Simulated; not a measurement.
Species: the seaborgium ion Sg2+. Configuration: [Rn] 5f14 6d3 7s1. All-electron calculation, Dirac Kohn-Sham, PBE, spin-unpolarised, spherical densities, finite nucleus; open shells are shared between the two j in proportion to 2j + 1; Fermi nuclear charge, rms radius 5.97 fm (estimated from 0.836 A^(1/3) + 0.57 fm). Program: a radial shooting solver on a logarithmic mesh with Libxc functionals.

Spin-orbit splittings of the eigenvalues, e(l+1/2) - e(l-1/2), with zeta = 2 splitting/(2l+1) and mean radii in bohr:

shell  occ.  splitting (eV)  zeta (eV)  <r> j=l-1/2  <r> j=l+1/2
2p        6            7971       5314      0.03523      0.04757
3p        6            1903       1268       0.1093       0.1313
3d       10           346.9      138.7       0.1122       0.1184
4p        6           529.8      353.2       0.2488       0.2898
4d       10           90.30      36.12       0.2820       0.2933
4f       14           25.91      7.403       0.2738       0.2791
5p        6           144.3      96.23       0.5181       0.6018
5d       10           20.98      8.390       0.6470       0.6740
5f       14           3.705      1.058       0.8516       0.8753
6p        6           25.25      16.83        1.180        1.433
6d        3           1.738     0.6953        1.993        2.117

Time and hardware: the run behind this took 0.2 s (wall time) on one thread (processor not recorded).
